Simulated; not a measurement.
Geometry optimisation, DFT PBE-D3(BJ), scalar-relativistic, plane waves, PAW.

input.yaml

```yaml
crystal:
  lattice:
    - [5.727565, 0.0, 0.0]
    - [0.0, 8.591347, 0.0]
    - [0.0, 0.0, 19.1]
  atoms:
    - { symbol: Al, position: [0.0, 0.0, 0.052356] }
    - { symbol: Al, position: [0.5, 0.0, 0.052356] }
    - { symbol: Al, position: [0.0, 0.3333333, 0.052356] }
    - { symbol: Al, position: [0.5, 0.3333333, 0.052356] }
    - { symbol: Al, position: [0.0, 0.6666667, 0.052356] }
    - { symbol: Al, position: [0.5, 0.6666667, 0.052356] }
    - { symbol: Al, position: [0.25, 0.1666667, 0.158377] }
    - { symbol: Al, position: [0.75, 0.1666667, 0.158377] }
    - { symbol: Al, position: [0.25, 0.5, 0.158377] }
    - { symbol: Al, position: [0.75, 0.5, 0.158377] }
    - { symbol: Al, position: [0.25, 0.8333333, 0.158377] }
    - { symbol: Al, position: [0.75, 0.8333333, 0.158377] }
    - { symbol: Al, position: [0.0, 0.0, 0.2643979] }
    - { symbol: Al, position: [0.5, 0.0, 0.2643979] }
    - { symbol: Al, position: [0.0, 0.3333333, 0.2643979] }
    - { symbol: Al, position: [0.5, 0.3333333, 0.2643979] }
    - { symbol: Al, position: [0.0, 0.6666667, 0.2643979] }
    - { symbol: Al, position: [0.5, 0.6666667, 0.2643979] }
    - { symbol: Al, position: [0.25, 0.1666667, 0.3704188] }
    - { symbol: Al, position: [0.75, 0.1666667, 0.3704188] }
    - { symbol: Al, position: [0.25, 0.5, 0.3704188] }
    - { symbol: Al, position: [0.75, 0.5, 0.3704188] }
    - { symbol: Al, position: [0.25, 0.8333333, 0.3704188] }
    - { symbol: Al, position: [0.75, 0.8333333, 0.3704188] }
    - { symbol: Al, position: [0.0, 0.0, 0.4764398] }
    - { symbol: Al, position: [0.5, 0.0, 0.4764398] }
    - { symbol: Al, position: [0.0, 0.3333333, 0.4764398] }
    - { symbol: Al, position: [0.5, 0.3333333, 0.4764398] }
    - { symbol: Al, position: [0.0, 0.6666667, 0.4764398] }
    - { symbol: Al, position: [0.5, 0.6666667, 0.4764398] }
    - { symbol: O, position: [0.8245044, 0.8898336, 0.5465969] }
    - { symbol: H, position: [0.8062999, 0.9983526, 0.5570681] }
    - { symbol: H, position: [0.6755728, 0.8443848, 0.5570681] }
basis:
  ecutwfc: 420.0
kpoints:
  mp_grid: { grid: [4, 3, 1] }
hamiltonian:
  xc: pbe
  dispersion: d3bj
scf:
  occupations: { method: gaussian, width: 0.15 }
  lower_state_search: "off"
relax:
  f_tol: 0.03
  max_steps: 60
  adjacent_minimum: "off"
  constraints: [{ sites: [0, 1, 2, 3, 4, 5] }]
```

Command:

```bash
$ dft run input.yaml --threads 4 --pin off --max-ram 10240MiB --backend cpu --events-out ev --progress --plain --runs-dir out
```

Question: Where does it end, and by what steps?

Answer: The forces met the threshold. Limits of this set-up: coarse k mesh, thin slab, slab without dipole correction, a typed lattice constant that wasn't relaxed here. After 10 steps the energy has fallen by 2.213 eV; O31 moved furthest, 1.27 Å.

```tsv
step	energy less start (eV)	largest force component (eV/Å)	accepted
0	0.0000	2.783	yes
1	-1.2470	1.345	yes
2	-1.7407	1.080	yes
3	-2.0004	0.739	yes
4	-2.1458	0.267	yes
5	-2.1861	0.123	yes
6	-2.2046	0.034	yes
7	-2.2105	0.040	yes
8	-2.2106	0.290	yes
9	-2.2126	0.068	yes
10	-2.2128	0.008	yes
```

```xyz
33
Lattice="5.7276 0.0000 0.0000 0.0000 8.5913 0.0000 0.0000 0.0000 19.1000" Properties=species:S:1:pos:R:3
Al 0.000 0.000 1.000
Al 2.864 0.000 1.000
Al 0.000 2.864 1.000
Al 2.864 2.864 1.000
Al 0.000 5.728 1.000
Al 2.864 5.728 1.000
Al 1.431 1.429 3.046
Al 4.298 1.426 3.039
Al 1.436 4.295 3.043
Al 4.292 4.295 3.034
Al 1.431 7.160 3.047
Al 4.298 7.163 3.039
Al -0.002 -0.002 4.996
Al 2.879 -0.002 4.977
Al -0.005 2.866 4.970
Al 2.872 2.854 4.968
Al -0.005 5.723 4.971
Al 2.872 5.735 4.970
Al 1.437 1.444 6.885
Al 4.295 1.428 6.925
Al 1.442 4.293 6.893
Al 4.293 4.293 6.904
Al 1.436 7.144 6.889
Al 4.296 7.159 6.929
Al 0.011 0.000 8.973
Al 2.785 0.000 8.863
Al 0.017 2.883 8.910
Al 2.878 2.842 8.958
Al 0.019 5.695 8.907
Al 2.879 5.745 8.960
O 5.362 8.561 11.050
H 4.743 9.312 11.194
H 4.816 7.751 11.171
```

Whether the end is a true minimum wasn't checked by a vibrational analysis.

Run time: 95 s on 4 threads of Intel(R) Xeon(R) CPU @ 2.80GHz (Skylake/Cascade Lake), with other jobs on the host, peak memory 1.9 GiB.
